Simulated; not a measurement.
All-electron atom: Am LXVIII in [Ar] 3d10 (the NIST ground configuration). Calculated with a radial shooting solver on a logarithmic mesh with Libxc functionals: Dirac Kohn-Sham, BLYP, spin-unpolarised, spherical densities, finite nucleus; Fermi nuclear charge, rms radius 5.9048 fm.

Normalised radial functions P(r) = r R(r) (large component), r in bohr:

| r | 3p3/2 | 3d3/2 | 3d5/2 |
|---|---|---|---|
| 0.0009127 | 0.0115 | 0.0003 | 0.0001 |
| 0.001257 | 0.0207 | 0.0006 | 0.0001 |
| 0.001745 | 0.0373 | 0.0012 | 0.0003 |
| 0.002403 | 0.0659 | 0.0024 | 0.0009 |
| 0.003336 | 0.1165 | 0.0050 | 0.0022 |
| 0.004593 | 0.1997 | 0.0105 | 0.0053 |
| 0.006377 | 0.3384 | 0.0226 | 0.0132 |
| 0.008781 | 0.5475 | 0.0477 | 0.0311 |
| 0.01219 | 0.8535 | 0.1022 | 0.0731 |
| 0.01679 | 1.2278 | 0.2104 | 0.1621 |
| 0.0233 | 1.6015 | 0.4246 | 0.3480 |
| 0.03209 | 1.7537 | 0.7948 | 0.6846 |
| 0.04455 | 1.3730 | 1.3846 | 1.2450 |
| 0.06135 | 0.2473 | 2.1115 | 1.9698 |
| 0.08517 | -1.4416 | 2.7502 | 2.6566 |
| 0.1173 | -2.7121 | 2.8503 | 2.8464 |
| 0.1628 | -2.6656 | 2.1725 | 2.2481 |
| 0.2242 | -1.5137 | 1.1071 | 1.1905 |
| 0.3113 | -0.4358 | 0.3106 | 0.3497 |
| 0.4286 | -0.0558 | 0.0413 | 0.0492 |

3p3/2: eigenvalue -8704.4 eV, 1 radial node at r = 0.0646 bohr, <r> = 0.146 bohr, 90 % of the charge inside 0.218 bohr. 3d3/2: eigenvalue -8185.9 eV, 0 radial nodes, <r> = 0.125 bohr, 90 % of the charge inside 0.193 bohr. 3d5/2: eigenvalue -7961.0 eV, 0 radial nodes, <r> = 0.130 bohr, 90 % of the charge inside 0.200 bohr.

Time and hardware: the run behind this took 0.07 s of wall time on one thread (processor not recorded).
